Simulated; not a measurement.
No IV, configuration [Rn] 5f13 (the NIST ground configuration). Calculated with a radial shooting solver on a logarithmic mesh with Libxc functionals: scalar-relativistic Kohn-Sham, PBE, spin-unpolarised, spherical densities, finite nucleus; Fermi nuclear charge, rms radius 5.9 fm (estimated from 0.836 A^(1/3) + 0.57 fm).

Unscreened Slater integrals over Kohn-Sham orbitals (cm^-1).

| integral | value |
|---|---|
| F0(5f,5f) | 198760 |
| F2(5f,5f) | 98506 |
| F4(5f,5f) | 64376 |
| F6(5f,5f) | 47307 |
| F0(5f,6p) | 150720 |
| F2(5f,6p) | 64106 |
| G2(5f,6p) | 39338 |
| G4(5f,6p) | 29357 |
| F0(5f,6s) | 177170 |
| G3(5f,6s) | 53057 |
| F0(5f,5d) | 228680 |
| F2(5f,5d) | 110580 |
| F4(5f,5d) | 72061 |
| G1(5f,5d) | 133700 |
| G3(5f,5d) | 82940 |
| G5(5f,5d) | 59339 |
| F0(6p,6p) | 131280 |
| F2(6p,6p) | 71891 |
| F0(6p,6s) | 144610 |
| G1(6p,6s) | 87403 |
| F0(6p,5d) | 160870 |
| F2(6p,5d) | 51988 |
| G1(6p,5d) | 14335 |
| G3(6p,5d) | 13821 |
| F0(6s,6s) | 165380 |
| F0(6s,5d) | 194860 |
| G2(6s,5d) | 33446 |
| F0(5d,5d) | 275820 |
| F2(5d,5d) | 145660 |
| F4(5d,5d) | 99480 |

Derived for the open shells (J is the average intra-shell exchange parameter used in DFT+U). 5f: F4/F2 = 0.654, F6/F2 = 0.480, J = (286 F2 + 195 F4 + 250 F6)/6435 = 8167 cm^-1.

Timing: the run behind this took 0.23 s on one thread (processor not recorded).
